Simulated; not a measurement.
Species: neutral actinium. Configuration: [Rn] 5f1 6d1.5 7s0.5 (fractional occupations, a model configuration).

Calculated with a radial shooting solver on a logarithmic mesh with Libxc functionals: scalar-relativistic Kohn-Sham, PBEsol, spin-polarised, spherical densities, finite nucleus; open shells are filled with parallel spins first (spin-orbit coupling, left out, can overturn this in heavy ions); Fermi nuclear charge, rms radius 5.6697 fm.

Energy parts (hartree):
total: -25684.8910
kinetic: 29779.6629
electron-nucleus: -64663.4060
Hartree: 9637.2107
exchange-correlation: -438.3585

Orbitals (lengths in bohr, moments of r in powers of bohr; r(max) is where P^2 peaks; r(90%) holds 90 % of the orbital's charge):
orbital  occ.  eigenvalue (hartree)    r(max)  r(90%)   <1/r>
1s up       1             -3930.481  0.008621  0.0265   115.6
1s down     1             -3930.481  0.008621  0.0265   115.6
2s up       1             -725.6768   0.05082  0.0939   27.24
2s down     1             -725.6763   0.05082  0.0939   27.24
2p up       3             -609.8625   0.04303  0.0909   23.15
2p down     3             -609.8621   0.04303  0.0909   23.15
3s up       1             -180.9364    0.1436   0.228   10.07
3s down     1             -180.9353    0.1436   0.228   10.07
3p up       3             -148.4839    0.1455   0.238   8.907
3p down     3             -148.4829    0.1455   0.238   8.907
3d up       5             -118.7723    0.1188   0.223   8.296
3d down     5             -118.7713    0.1188   0.223   8.296
4s up       1             -44.91182    0.3205   0.483   4.380
4s down     1             -44.91079    0.3205   0.483   4.380
4p up       3             -34.29061    0.3409   0.524   3.883
4p down     3             -34.28966    0.3409   0.524   3.883
4d up       5             -23.08081    0.3446   0.559   3.506
4d down     5             -23.07975    0.3446   0.559   3.506
4f up       7             -11.01739    0.3019   0.590   3.154
4f down     7             -11.01601    0.3019   0.590   3.154
5s up       1              -9.60791    0.6740    1.01   1.943
5s down     1              -9.60343    0.6739    1.01   1.943
5p up       3              -6.39968    0.7486    1.15   1.679
5p down     3              -6.39407    0.7485    1.15   1.680
5d up       5              -2.91328    0.8575    1.41   1.370
5d down     5              -2.90596    0.8573    1.41   1.371
5f up       1              -0.00906     1.294    27.1  0.3677
6s up       1              -1.48364     1.467    2.30  0.8118
6s down     1              -1.46724     1.465    2.28  0.8153
6p up       3              -0.74959     1.765    2.92  0.6399
6p down     3              -0.72391     1.757    2.88  0.6471
6d up     1.5              -0.12221     2.753    5.54  0.3584
7s up     0.5              -0.18798     3.743    6.15  0.2937

The highest occupied level is 5f up at -0.247 eV. The density falls to 0.001 e/bohr^3 at r = 5.06 bohr. Summed over all electrons, <r^2> = 322.0 bohr^2, which gives a Langevin (diamagnetic) susceptibility term of -255 x 10^-6 cm^3/mol.

Time and hardware: the calculation behind this took 1.3 s (wall time) on one thread (processor not recorded).
